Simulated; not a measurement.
Valence configurations of the curium ion Cm+ (all share [Rn]). All-electron calculation, scalar-relativistic Kohn-Sham, BLYP, spin-polarised, spherical densities, finite nucleus; open shells are filled with parallel spins first (spin-orbit coupling, left out, can overturn this in heavy ions); Fermi nuclear charge, rms radius 5.8153 fm. Program: a radial shooting solver on a logarithmic mesh with Libxc functionals. Energies are relative to 5f7 7s2; eigenvalues in eV for spin up.

valence	E (eV)	moment (Bohr magnetons)	e(5f)	e(6d)	e(7p)	e(7s)
5f7 7s2	0.000	7	-15.755	-	-	-10.602
5f7 7s1 7p1	4.010	9	-17.164	-	-6.810	-11.781
5f7 6d0.5 7s1.5	0.554	8	-15.018	-8.625	-	-10.451
5f7 6d1 7s1	1.003	9	-14.286	-8.277	-	-10.277
5f6 6d2 7s1	8.403	9	-18.161	-9.462	-	-10.932
5f7 6d1 7s0.5 7p0.5	3.320	9	-15.049	-8.850	-6.069	-10.733
5f6 6d1 7s2	8.209	7	-19.788	-10.264	-	-11.325
5f6 7s2 7p1	12.736	7	-22.882	-	-7.335	-12.855
5f4 6d3 7s2	33.102	7	-28.025	-12.725	-	-12.472
5f7 6d2	3.091	9	-13.032	-7.494	-	-

NIST lists [Rn] 5f7 7s2 as the ground configuration; this level of theory agrees among the configurations tried. The energies are those of spherical high-spin densities, not of single terms.

Timing: 10 timed runs behind this took 0.34 to 0.37 s of wall time each (median 0.34 s), on one thread of Arm Neoverse V2. The hosts were shared with other jobs.
